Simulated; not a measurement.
`F[C@H]1O[Si@H]1[GeH3]` + `[CH3][AlH][SH]` → `[CH3][AlH][S][GeH3]` + `FC1O[SiH2]1` at 700 K and 1 bar (cleavage of the Ge–Si bond).

Program: an electronic-structure code. Geometries: PBE0-D4/def2-TZVP. ΔE: electronic, gas phase. CCSD(T)/CBS is the MP2 limit (def2-TZVPP, def2-QZVPP) plus CCSD(T) − MP2 in def2-TZVPP, frozen cores. This one scheme is used for every species. For Ge outer-core shells are correlated without core-valence functions, which leaves a few kJ/mol of doubt a bond. Scalar relativity is left out up to krypton. Each species was taken in one conformer, which may not be the lowest.

```json
{"species": "`F[C@H]1O[Si@H]1[GeH3]`", "CCSD(T)/CBS energy (Eh)": "-2581.18463", "H − E (kJ/mol)": "226.5", "S (J/(mol·K))": "486.0"}
{"species": "`[CH3][AlH][SH]`", "CCSD(T)/CBS energy (Eh)": "-680.89694", "H − E (kJ/mol)": "198.6", "S (J/(mol·K))": "411.7"}
{"species": "`[CH3][AlH][S][GeH3]`", "CCSD(T)/CBS energy (Eh)": "-2758.22792", "H − E (kJ/mol)": "267.7", "S (J/(mol·K))": "522.2"}
{"species": "`FC1O[SiH2]1`", "CCSD(T)/CBS energy (Eh)": "-503.86425", "H − E (kJ/mol)": "157.0", "S (J/(mol·K))": "364.1"}
```

H − E and S are ideal-gas, rigid-rotor, harmonic terms from PBE0-D4/def2-TZVP, for one conformer and one mirror image of each species. 1 Eh = 2625.50 kJ/mol, R = 8.31446 J/(mol·K).

Question: By hand: ΔE, ΔH, ΔS and ΔG.

Answer: ΔE = (-2758.22792) + (-503.86425) − (-2581.18463) − (-680.89694) = -0.01060 Eh = -27.8 kJ/mol. Δ(H − E) = 267.7 + 157.0 − 226.5 − 198.6 = -0.4, so ΔH = -28.2 kJ/mol. ΔS = 522.2 + 364.1 − 486.0 − 411.7 = -11.4 J/(mol·K). ΔG = -28.2 − 700 × (-11.4)/1000 = -20.2 kJ/mol.

Question: By hand: the equilibrium constant, and the temperature at which ΔG would vanish if ΔH and ΔS stayed fixed.

Answer: log₁₀ K = −ΔG/(RT ln 10) = 1.5. ΔG = 0 at ΔH/ΔS = 2474 K, though so small a ΔS makes that figure unsure.

The number of gas molecules stays the same, so ΔS is small and ΔH decides. A doubt of 5 kJ/mol in ΔE shifts log₁₀ K by 0.4 here. Other conformers and mirror images would add mixing entropy, several J/(mol·K) or more a flexible species. Modes under 60 cm⁻¹, often nearly free rotors, make the harmonic entropy too high. These are equilibria of isolated gas molecules and say nothing of rates. Largest T1 diagnostic: 0.015 (customary marks: 0.02 for closed shells, 0.045 for open ones).

Wall times of runs on species here (7 to 11 atoms): PBE0-D4/def2-TZVPP single point (4 runs), 2.2 to 3.9 s each on 2 to 4 threads; CCSD(T)/def2-QZVPP single point, 23 s on one NVIDIA H100 GPU, with 2 threads; MP2/def2-QZVPP single point (3 runs), 13 to 29 s each on 2 to 4 threads; PBE0-D4/def2-TZVP relaxation (4 runs), 21 s to 2.1 min each on 2 to 4 threads; CCSD(T)/def2-TZVPP single point (4 runs), 40 s to 4.1 min each on 2 to 4 threads; PBE0-D4/def2-TZVP vibrational analysis (4 runs), 78 s to 3 min each on 2 to 4 threads. They ran on Arm Neoverse V1 or Arm Neoverse V2 (where recorded). Some hosts and some GPUs were shared, and the program was a development build.
